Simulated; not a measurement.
Q: All-electron atom: the lawrencium ion Lr2.75+ in [Hg] 5f14 7s2 6p(up 2.25, down 2) (fractional occupations, a model configuration). All-electron calculation, scalar-relativistic Kohn-Sham, PBE, spin-polarised, spherical densities, finite nucleus; Fermi nuclear charge, rms radius 5.95 fm (estimated from 0.836 A^(1/3) + 0.57 fm). Program: a radial shooting solver on a logarithmic mesh with Libxc functionals. Some entries of the table are withheld. Estimate them.

orbital  occ.  eigenvalue (eV)  <r^2> (bohr^2)  <r> (bohr)
1s up       1        -153780.9       0.0001869     0.01143
1s down     1        -153780.9       0.0001869     0.01143
2s up       1        -30116.34        0.002748     0.04790
2s down     1        -30116.33        0.002748     0.04790
2p up       3        -23862.61        0.002640     0.04633
2p down     3        -23862.60        0.002640     0.04633
3s up       1        -7891.349         0.01768      0.1241
3s down     1        -7891.343         0.01768      0.1241
3p up       3        -6198.047         0.01999      0.1312
3p down     3        -6198.040         0.01999      0.1312
3d up       5        -4979.729         0.01685      0.1201
3d down     5        -4979.722         0.01685      0.1201
4s up       1        -2160.248         0.07974      0.2658
4s down     1        -2160.236         0.07974      0.2658
4p up       3        -1609.924         0.09656      0.2917
4p down     3        -1609.911         0.09656      0.2917
4d up       5        -1145.510          0.1042      0.3012
4d down     5        -1145.497          0.1042      0.3012
4f up       7        -685.0150         0.09721      0.2897
4f down     7        -685.0025         0.09721      0.2897
5s up       1        -529.6895          0.3205      0.5354
5s down     1        -529.6646          0.3205      0.5354
5p up       3        -351.6861          0.4184      0.6105
5p down     3        -351.6650          0.4184      0.6105
5d up       5        -190.4452          0.5594      0.7020
5d down     5        -190.4137          0.5592      0.7019
6s up       1        -102.5187             (1)       1.161
6s down     1        -102.3466             (2)       1.161
6p up    2.25         -60.2547           2.363       1.452
6p down     2         -60.0517           2.365       1.452
5f up       7         -43.7611           1.111      0.9634
5f down     7         -43.6665           1.109      0.9625
7s up       1         -26.9143             (3)       2.721
7s down     1         -26.8600             (4)       2.725

A: 
(1) 6s up <r^2> (bohr^2): 1.503
(2) 6s down <r^2> (bohr^2): 1.503
(3) 7s up <r^2> (bohr^2): 8.217
(4) 7s down <r^2> (bohr^2): 8.240

Cost: the run behind this needed 0.38 s of wall time on one thread (processor not recorded).
